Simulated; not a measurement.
Someone meant to run MP2/STO-3G on CHF2O3S (SMILES O=S(=O)(O)[C](F)F), doublet, at a GFN2-xTB geometry.

The program was given this input:
Input:
```yaml
crystal:
  periodic: [false, false, false]
  atoms:
    - {symbol: O, position: [-1.36207203, 0.10650514, -1.23012627]}
    - {symbol: S, position_ang: [-0.70417741, 0.04872970, 0.02855081]}
    - {symbol: O, position_ang: [-1.32389267, -0.53140068, 1.15879966]}
    - {symbol: O, position_ang: [-0.19539627, 1.51799350, 0.39641003]}
    - {symbol: C, position_ang: [0.93069508, -0.74821453, -0.20178701]}
    - {symbol: F, position_ang: [1.60326272, -0.74825123, 0.93705824]}
    - {symbol: F, position_ang: [1.61519236, -0.04420243, -1.10125452]}
    - {symbol: H, position_ang: [-0.23254009, 2.09691103, -0.36899152]}
basis:
  gaussian:
    orbitals: STO-3G
magnetization: {spin_polarized: true, initial_magnetization: 1}
correlation: {method: mp2}
```

It wrote (shortened):

```
Error: invalid value for `crystal.atoms`: an atom of a molecule in open space has symbol and position_ang alone
```

Q: Why isn't this the intended calculation, and what should change?

A: position was typed without its unit. The program stops before any SCF cycle: `Error: invalid value for 'crystal.atoms': an atom of a molecule in open space has symbol and position_ang alone`. Mend: position_ang.
```diff
   atoms:
-    - {symbol: O, position: [-1.36207203, 0.10650514, -1.23012627]}
+    - {symbol: O, position_ang: [-1.36207203, 0.10650514, -1.23012627]}
```
The mended run converges to -848.49313 Eh.
